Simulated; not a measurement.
Born–Oppenheimer molecular dynamics of CH9NSSi (13 atoms, charge 0, multiplicity 1). It starts at the highest image of a converged band. Of that band: The profile has 2 maxima (images 4, 7) with wells between them (image 6): this band takes more than one step, which may be the mechanism or a detour left from its start path. A structure lower than the last end lies on the path between it and the top, so the climb from that side starts below the end, which may itself be a saddle point or a shallow side well. A vibrational analysis at the climbing image gives one clearly imaginary mode, 148i cm⁻¹: a first-order saddle point.

All numbers below come from an electronic-structure code, RKS B3LYP/6-31G*.

- ensemble: NVE (velocity Verlet)
- time step: 0.5 fs
- steps asked: 200
- starting velocities drawn for: 100 K
- seed: 6276

First frame:

```xyz
13
Properties=species:S:1:pos:R:3
Si -0.369 -0.675 0.465
N 1.168 0.281 1.100
H -1.035 -0.663 1.819
H 0.009 -2.086 0.264
C -1.577 0.238 -0.647
H 1.809 0.194 0.236
S 1.575 -0.478 -1.692
H 0.973 1.268 1.288
H 1.579 -0.127 1.945
H -2.602 0.036 -0.312
H -1.418 1.321 -0.584
H -1.446 -0.064 -1.687
H 1.334 0.756 -2.196
```

**Question.** How far do the bonds stretch over the last three quarters of this one trajectory? (Pairs bonded in most of those frames.)

**Answer.** 
```json
{"bond": "Si1–N2", "mean (Å)": "1.912", "spread (Å)": "0.009", "shortest": "1.90", "longest": "1.93"}
{"bond": "Si1–H3", "mean (Å)": "1.507", "spread (Å)": "0.007", "shortest": "1.50", "longest": "1.52"}
{"bond": "Si1–H4", "mean (Å)": "1.475", "spread (Å)": "0.014", "shortest": "1.45", "longest": "1.49"}
{"bond": "Si1–C5", "mean (Å)": "1.883", "spread (Å)": "0.019", "shortest": "1.85", "longest": "1.91"}
{"bond": "N2–H6", "mean (Å)": "1.087", "spread (Å)": "0.011", "shortest": "1.07", "longest": "1.11"}
{"bond": "N2–H8", "mean (Å)": "1.024", "spread (Å)": "0.004", "shortest": "1.02", "longest": "1.03"}
{"bond": "N2–H9", "mean (Å)": "1.025", "spread (Å)": "0.004", "shortest": "1.02", "longest": "1.03"}
{"bond": "C5–H10", "mean (Å)": "1.098", "spread (Å)": "0.014", "shortest": "1.08", "longest": "1.12"}
{"bond": "C5–H11", "mean (Å)": "1.096", "spread (Å)": "0.018", "shortest": "1.07", "longest": "1.12"}
{"bond": "C5–H12", "mean (Å)": "1.093", "spread (Å)": "0.006", "shortest": "1.08", "longest": "1.10"}
{"bond": "S7–H13", "mean (Å)": "1.356", "spread (Å)": "0.018", "shortest": "1.33", "longest": "1.38"}
```

Mean temperature of the second half: 50 K. The conserved energy stayed within 0.057 meV per atom of its start (net change 0.021 meV per atom), so the integration is sound. A run of 0.1 ps of so small a system gives no equilibrium averages. The orbitals stay closed-shell, which can raise the energy where a bond breaks towards radicals; this wasn't checked here.

Time of the run: 9.2 min on 2 threads of Intel(R) Xeon(R) Platinum 8375C CPU @ 2.90GHz (Ice Lake) (shared host), peak memory 0.2 GiB.
